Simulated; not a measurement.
Calculated with an electronic-structure code (gas phase, PBE0-D4/def2-TZVP geometries, no zero-point term in ΔE). CCSD(T)/CBS adds triple-zeta CCSD(T) − MP2 to the extrapolated MP2 energy (def2 sets, frozen cores). Functionals use def2-TZVPP. Each species was taken in one conformer, which may not be the lowest.

Consider the redistribution: `C[S][Al]([OH])[SiH3]` + `C[SiH2][NH][AlH2]` → `C[S][AlH][OH]` + `C[SiH]([SiH3])[NH][AlH2]`.

Is it downhill or uphill in electronic energy at CCSD(T)/CBS, and by how much? (Estimate.)

The program gave: Uphill: ΔE = +3.2 kcal/mol.

What do these levels give: PBE-D4, ωB97X-V, ωB97M-V, B2PLYP, PBE, PBE0, MP2/def2-TZVPP, SCS-MP2/def2-TZVPP, CCSD/def2-TZVPP, MP2/def2-QZVPP, SCS-MP2/def2-QZVPP, MP2/CBS(def2)? (Estimate.)

Computed: PBE-D4 2.8, ωB97X-V 2.9, ωB97M-V 2.7, B2PLYP 3.2, PBE 3.2, PBE0 3.3, MP2/def2-TZVPP 3.1, SCS-MP2/def2-TZVPP 3.2, CCSD/def2-TZVPP 3.5, MP2/def2-QZVPP 2.9, SCS-MP2/def2-QZVPP 3.0, MP2/CBS(def2) 2.8 kcal/mol.

Largest T1 diagnostic among the species: 0.013.

Wall-clock time of a run on species here: PBE0-D4/def2-TZVP vibrational analysis, 2.5 min. It ran on 2 threads of Arm Neoverse V1. Shared host; development build.
